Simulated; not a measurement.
Species: Rf VI. Configuration: [Rn] 5f13. All-electron calculation, Dirac Kohn-Sham, LDA (Slater exchange, Perdew-Wang correlation), spin-unpolarised, spherical densities, point nucleus; open shells fill j = l - 1/2 first. Program: a radial shooting solver on a logarithmic mesh with Libxc functionals.

Unscreened Slater integrals over Kohn-Sham orbitals (cm^-1). Large and small components are both included.

| integral | value |
|---|---|
| F0(5f7/2,5f7/2) | 215930 |
| F2(5f7/2,5f7/2) | 108460 |
| F4(5f7/2,5f7/2) | 71426 |
| F6(5f7/2,5f7/2) | 52697 |
| F0(5f7/2,5f5/2) | 218670 |
| F2(5f7/2,5f5/2) | 109810 |
| F4(5f7/2,5f5/2) | 72345 |
| G2(5f7/2,5f5/2) | 109580 |
| G4(5f7/2,5f5/2) | 72218 |
| G6(5f7/2,5f5/2) | 53300 |
| F0(5f7/2,6p3/2) | 158160 |
| F2(5f7/2,6p3/2) | 65352 |
| G2(5f7/2,6p3/2) | 35725 |
| G4(5f7/2,6p3/2) | 27564 |
| F0(5f7/2,6p1/2) | 179380 |
| G4(5f7/2,6p1/2) | 41973 |
| F0(5f5/2,5f5/2) | 221510 |
| F2(5f5/2,5f5/2) | 111320 |
| F4(5f5/2,5f5/2) | 73393 |
| F0(5f5/2,6p3/2) | 159050 |
| F2(5f5/2,6p3/2) | 64421 |
| G2(5f5/2,6p3/2) | 33740 |
| G4(5f5/2,6p3/2) | 26267 |
| F0(5f5/2,6p1/2) | 180740 |
| G2(5f5/2,6p1/2) | 54639 |
| F0(6p3/2,6p3/2) | 136300 |
| F2(6p3/2,6p3/2) | 75193 |
| F0(6p3/2,6p1/2) | 146610 |
| G2(6p3/2,6p1/2) | 72281 |
| F0(6p1/2,6p1/2) | 161270 |

The calculation behind this took 0.23 s (wall time) on one thread (processor not recorded).
